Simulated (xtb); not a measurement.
Input for xtb:
```
$ xtb mol.xyz --gfn 2 --uhf 1 --opt vtight --json

# file mol.xyz
8

C     -0.80156861     0.18014095     0.00717140
C      0.62728857    -0.31912129     0.01464875
Se     1.94908607     1.02242252    -0.25366033
H     -0.97790773     0.65076496    -1.06638727
H     -1.49565231    -0.57811653     0.20944682
H     -0.94504382     0.94923039     0.73563424
H      0.78343894    -1.16218247    -0.71578065
H      0.77811611    -0.78156590     1.02948522
```

**Question.** What is the computed dipole moment (GFN2-xTB (xtb 6.7.1))?

**Answer.** 2.52 D

**Question.** Estimate the total energy at the end of the optimisation that GFN2-xTB returns for this input.

**Answer.** -9.974630 Ha
